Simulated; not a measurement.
Series: sandwiches with metal-metal bonds or inorganic rings. Isolated molecules, 0 K electronic values unless said otherwise. Each species was relaxed from one start; no search for lower structures was made at this level. Multiplicities of some members were assumed. In the def2 sets, heavy atoms carry core potentials.

Computed with PBE0-D3(BJ)/def2-SVPD // PBE-D3(BJ)/def2-SVP.

```json
[
 {"species": "Zn2Cp2", "HOMO (eV)": "-6.64", "HOMO–LUMO gap (eV)": "6.54"},
 {"species": "diberyllocene Be2Cp2", "HOMO (eV)": "-5.36", "HOMO–LUMO gap (eV)": "5.96"},
 {"species": "Mg2Cp2", "HOMO (eV)": "-5.86", "HOMO–LUMO gap (eV)": "5.14"},
 {"species": "Cd2Cp2", "HOMO (eV)": "-6.32", "HOMO–LUMO gap (eV)": "5.01"},
 {"species": "Fe(P5)2", "HOMO (eV)": "-6.42", "HOMO–LUMO gap (eV)": "3.41"},
 {"species": "dilithium stannole Li2[C4H4Sn]", "HOMO (eV)": "-4.85", "HOMO–LUMO gap (eV)": "4.17"}
]
```
